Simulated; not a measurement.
Reaction (formal exchange of groups at a B–S bond): `O[SiH2]SBF` + CH₃NH₂ → `NBF` + `CS[SiH2]O`

Program: an electronic-structure code. Geometries: PBE0-D4/def2-TZVP. ΔE: electronic, gas phase. CBS: MP2 limit from def2 TZ/QZ plus the TZ coupled-cluster correction, frozen cores. This one scheme is used for every species. Functionals use def2-TZVPP. B3LYP here is the variant with VWN-RPA as its local correlation; programs differ in this. One conformer a species, not always the lowest.

`O[SiH2]SBF`:

Z-matrix (Å, degrees):
```
Si
S 1 2.149
O 1 1.639 2 112.7
H 1 1.483 2 103.8 3 -121.7
H 1 1.476 2 110.5 3 117.8
B 2 1.803 1 97.7 3 -72.3
H 3 0.959 1 118.2 2 -56.5
F 6 1.321 2 118.2 1 177.6
H 6 1.195 2 122.9 1 -3.0
```

CH₃NH₂:

Cartesian coordinates in Å:
```
C -0.007 0.568 0.025
N -0.306 -0.848 -0.110
H 1.037 0.806 0.276
H -0.643 0.999 0.801
H -0.251 1.080 -0.908
H -0.097 -1.340 0.748
H 0.266 -1.266 -0.833
```

`NBF`:

Cartesian coordinates in Å:
```
N -0.433 -0.476 -0.342
B 0.392 0.405 0.348
F 0.815 1.517 -0.262
H -0.778 -1.324 0.069
H -0.731 -0.317 -1.290
H 0.734 0.195 1.475
```

`CS[SiH2]O`:

Z-matrix (Å, degrees):
```
C
S 1 1.818
H 1 1.089 2 111.0
H 1 1.090 2 110.8 3 -122.4
H 1 1.089 2 106.9 3 118.9
Si 2 2.119 1 99.7 3 59.8
O 6 1.646 2 113.6 1 -63.8
H 6 1.485 2 104.1 1 173.6
H 6 1.481 2 110.9 1 52.7
H 7 0.959 6 116.7 2 -56.8
```

```tsv
level	ΔE (kJ/mol)	difference from CCSD(T)/CBS
PBE0-D4	-86.9	1.5
B3LYP-D4	-91.5	-3.1
ωB97M-V	-90.6	-2.2
PBE0	-86.6	1.8
B3LYP	-90.9	-2.5
MP2/def2-TZVPP	-88.4	0.0
SCS-MP2/def2-TZVPP	-87.8	0.6
SCS-MP2/def2-QZVPP	-89.2	-0.8
HF/CBS(def2)	-90.7	-2.3
CCSD/CBS(def2)	-89.4	-1.0
CCSD(T)/CBS	-88.4	0
```

Largest T1 diagnostic among the species: 0.013.

CCSD(T)/CBS has its own doubt, a few kJ/mol and more with outer-core shells, so smaller differences from it don't rank the levels.

Wall-clock times of runs on species here (6 to 10 atoms): PBE0-D4/def2-TZVPP single point (4 runs), 0.45 to 4.5 s each on 2 to 4 threads; wB97M-V/def2-TZVPP single point (4 runs), 1.6 to 16 s each on 2 to 4 threads; PBE0-D4/def2-TZVP relaxation (4 runs), 3 to 52 s each on 2 to 4 threads; CCSD(T)/def2-QZVPP single point, 2.8 min on 2 threads. They ran on Arm Neoverse V1 or Intel Xeon 6975P-C (where recorded). Some hosts were shared, and the program was a development build.
